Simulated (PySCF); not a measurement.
AlCl2 (SMILES [Cl][Al][Cl]), doublet, geometry from GFN2-xTB (such geometries of metal compounds can be far from the true shape) (the spin is typed, not shown lowest).

Input for PySCF:
```python
from pyscf import gto, scf, mp

mol = gto.M(
    atom='''
Al    0.427907   -0.015748    0.469964
Cl    1.190069    0.331443   -1.401327
Cl   -1.517292   -0.319400    1.041943
''',
    basis='def2-svp',
    charge=0,
    spin=1,
    verbose=4,
)

mf = scf.UHF(mol)
mf.kernel()

pt = mp.MP2(mf)
pt.kernel()
print('E(MP2) = %.10f' % pt.e_tot)
```

What does this run give for the total energy, nuclear repulsion energy, MP2 correlation energy, SCF-reference <S^2>, number of basis functions, SCF-reference HOMO energy?


```
Item                              Result
-------------------------  -------------
total energy               -1160.9941 Eh
nuclear repulsion energy     155.3701 Eh
MP2 correlation energy        -0.3291 Eh
SCF-reference <S^2>                0.753
number of basis functions             54
SCF-reference HOMO energy       -8.72 eV
```

These values belong to the state on which the SCF converged, which isn't shown to be the lowest.
